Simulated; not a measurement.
Values are calculated unless marked as measured or tabulated.
Ionisation ladder of iron, from Fe to Fe21+. Each ion is in the ground configuration listed by NIST, and IE = E(next ion) - E(this ion). Code: a radial shooting solver on a logarithmic mesh with Libxc functionals. Model: non-relativistic Kohn-Sham, TPSS, spin-polarised, spherical densities, point nucleus; open shells are filled with parallel spins first; meta-GGA in the generalised Kohn-Sham scheme.

species  configuration  E (hartree)  IE, Delta-SCF (eV)  -e(HOMO) (eV)     HOMO  IE, NIST (eV)       kind  error (eV)
Fe        [Ar] 3d6 4s2  -1263.69512               7.511          4.742  4s down          7.902       exp.      -0.391
Fe+       [Ar] 3d6 4s1  -1263.41908              16.379         12.832    4s up         16.199       exp.      +0.180
Fe2+          [Ar] 3d6  -1262.81715              31.064         23.092  3d down          30.65       exp.      +0.413
Fe3+          [Ar] 3d5  -1261.67558              55.283         45.367    3d up          54.91       exp.      +0.373
Fe4+          [Ar] 3d4  -1259.64398              76.559         65.572    3d up           75.0  semi-emp.      +1.559
Fe5+          [Ar] 3d3  -1256.83050              99.809         87.874    3d up          98.99       exp.      +0.824
Fe6+          [Ar] 3d2  -1253.16257              124.83         112.04    3d up         124.97       exp.        -0.1
Fe7+          [Ar] 3d1  -1248.57513              151.44         137.89    3d up         151.06       exp.        +0.4
Fe8+              [Ar]  -1243.00984              234.11         220.36       3p          233.6  semi-emp.        +0.5
Fe9+      [Ne] 3s2 3p5  -1234.40660              261.85         247.92  3p down          262.1  semi-emp.        -0.3
Fe10+     [Ne] 3s2 3p4  -1224.78396              289.61         275.78  3p down          290.9  semi-emp.        -1.3
Fe11+     [Ne] 3s2 3p3  -1214.14094              328.53         313.35    3p up            331  semi-emp.        -2.3
Fe12+     [Ne] 3s2 3p2  -1202.06770              359.07         343.77    3p up            361  semi-emp.        -1.9
Fe13+     [Ne] 3s2 3p1  -1188.87212              389.50         374.36    3p up            392  semi-emp.        -2.7
Fe14+         [Ne] 3s2  -1174.55817              451.82         438.23       3s          456.2       exp.        -4.4
Fe15+         [Ne] 3s1  -1157.95416              486.54         472.74    3s up         489.31  semi-emp.        -2.8
Fe16+             [Ne]  -1140.07402              1263.3         1217.1       2p           1263  semi-emp.        +0.6
Fe17+     [He] 2s2 2p5  -1093.64891              1356.3         1309.7  2p down           1358  semi-emp.        -1.5
Fe18+     [He] 2s2 2p4  -1043.80606              1448.5         1402.8  2p down           1460  semi-emp.       -11.5
Fe19+     [He] 2s2 2p3   -990.57609              1580.2         1529.6    2p up         1575.6       exp.        +4.6
Fe20+     [He] 2s2 2p2   -932.50431              1681.9         1631.0    2p up           1687  semi-emp.        -5.1
Fe21+     [He] 2s2 2p1   -870.69616              1782.4         1732.6    2p up           1798  semi-emp.       -16.0

Reference values: NIST Atomic Spectra Database (exp. = measured, semi-emp. = semi-empirical, theory = theoretical value adopted there). Errors are taken from the NIST values before rounding. The ionisation energy per charge of the ion left behind rises most, in proportion, at Fe16+ ([Ne]), from 30.409 to 74.311 eV. Against the entries that are not theoretical the mean signed error is -0.2 % and the largest -4.9 %. Relativity is left out here; it binds the outer s electron of Fe15+ more strongly by about 2.1 eV or 0.43 % (one-electron estimate). Open shells are spherical and high-spin; term and fine-structure splittings are not resolved.

Cost: 23 timed runs behind this needed 0.07 to 0.18 s of wall time each (median 0.1 s), on one thread (processor not recorded).
